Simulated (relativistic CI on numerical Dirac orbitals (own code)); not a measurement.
Radial Dirac CI calculation of Sr3+.

Command:

```sh
python run_levels.py task.json out
```

Input:

```
atom Sr  Z=38  charge=3  electrons=35
nucleus A=88  rms_radius_fm=4.2240
hamiltonian dirac-coulomb  breit=off  qed=on  c_scale=1
orbitals kli  potential=per-configuration
slater_scale 1
correlation none
mixing on
grid step=0.0125 r_max=37.3
scf mixing=0.9 start=green max_iterations=20 tolerance=2e-08 node_fill=0.05
configurations
  [Ar] 3d10 4s2 4p5
  [Ar] 3d10 4s 4p6
  [Ar] 3d10 4s2 4p4 4d
  [Ar] 3d10 4s2 4p3 4d2
  [Ar] 3d10 4s2 4p4 4f
end
```

Output:

```
SCF 1: [Ar] 3d10 4s2 4p5
 iter      energy (Ha)   residual   last orbital (Ha)
    1     -3157.692901   2.45e+00     -3.49995
    2     -3167.325472   1.68e+00     -1.66887
    3     -3175.870240   2.16e-01     -2.15979
    4     -3175.950064   5.67e-02     -2.08208
    5     -3175.955526   3.88e-03     -2.06637
    6     -3175.955417   6.09e-04     -2.06456
    7     -3175.955438   7.36e-06     -2.06483
    8     -3175.955438   3.26e-07     -2.06483
    9     -3175.955438   3.42e-08     -2.06483
   10     -3175.955438   1.67e-09     -2.06483
SCF 2: [Ar] 3d10 4s 4p6
 iter      energy (Ha)   residual   last orbital (Ha)
    1     -3156.811185   2.45e+00     -3.49995
    2     -3166.409420   1.72e+00     -1.64231
    3     -3175.028020   2.12e-01     -2.15000
    4     -3175.103238   5.89e-02     -2.06905
    5     -3175.109135   4.11e-03     -2.05138
    6     -3175.109033   6.21e-04     -2.04922
    7     -3175.109053   8.64e-07     -2.04950
    8     -3175.109053   4.35e-07     -2.04950
    9     -3175.109053   2.57e-08     -2.04950
   10     -3175.109053   5.96e-10     -2.04950
SCF 3: [Ar] 3d10 4s2 4p4 4d
 iter      energy (Ha)   residual   last orbital (Ha)
    1     -3156.815275   2.44e+00     -2.11489
    2     -3166.456983   1.71e+00     -0.89866
    3     -3174.918146   2.07e-01     -1.17090
    4     -3174.986862   6.03e-02     -1.12028
    5     -3174.992763   3.76e-03     -1.10832
    6     -3174.992666   5.80e-04     -1.10687
    7     -3174.992685   7.97e-06     -1.10705
    8     -3174.992685   1.59e-07     -1.10705
      ... 12 steps not shown
SCF 5: [Ar] 3d10 4s2 4p4 4f
 iter      energy (Ha)   residual   last orbital (Ha)
    1     -3156.881455   2.42e+00     -0.75086
    2     -3166.481928   1.70e+00     -0.50674
    3     -3174.355107   1.73e-01     -0.53235
    4     -3174.403034   4.45e-02     -0.52136
    5     -3174.405642   3.76e-03     -0.51815
    6     -3174.405862   6.68e-04     -0.51803
    7     -3174.405883   1.55e-05     -0.51807
    8     -3174.405883   3.12e-07     -0.51807
    9     -3174.405883   4.67e-08     -0.51807
   10     -3174.405883   3.05e-09     -0.51807
orbital energies (Ha): 3s -13.7135  3p1/2 -11.1129  3p3/2 -10.7281  3d3/2 -6.1661  3d5/2 -6.0990  4s -2.7671  4p1/2 -2.1107  4p3/2 -2.0648
configuration averages (Ha): Dirac-Coulomb, Breit, QED
  4s2 4p5                      -3175.955438    0.000000    1.150733
  4s 4p6                       -3175.109053    0.000000    1.149376
  4s2 4p4 4d                   -3174.992685    0.000000    1.150773
  4s2 4p3 4d2                  -3173.977899    0.000000    1.150809
  4s2 4p4 4f                   -3174.405883    0.000000    1.150872
levels: no., configuration, term, J, E (cm-1), weight
   1 4s2 4p5                2P*  3/2              0.0  0.98
   2 4s2 4p5                2P*  1/2           9870.7  0.98
   3 4s 4p6                 2S   1/2         156550.6  0.66
   4 4s2 4p4 4d             4D   7/2         193225.7  0.95
   5 4s2 4p4 4d             4D   5/2         193370.2  0.93
   6 4s2 4p4 4d             4D   3/2         194282.0  0.92
   7 4s2 4p4 4d             4D   1/2         195442.1  0.93
   8 4s2 4p4 4d             4F   9/2         204630.3  0.94
   9 4s2 4p4 4d             4F   7/2         208284.4  0.86
  10 4s2 4p4 4d             2P   1/2         210207.4  0.87
  11 4s2 4p4 4d             4F   5/2         211103.7  0.96
  12 4s2 4p4 4d             4F   3/2         212218.1  0.94
  13 4s2 4p4 4d             4P   1/2         213710.0  0.92
  14 4s2 4p4 4d             4P   3/2         214006.7  0.61
lowest total energy -3174.873778 Ha
end: converged
```

Against the reference input this run has: Breit term off, iteration limit 20, SCF mixing 0.9. The reference run ends at -3173.156565 Ha with Breit and QED terms.

With so few configurations and no correlation, terms lie too far apart (by 10 to 50 % or more near neutrality), their order can be wrong, and levels of other configurations are missing.
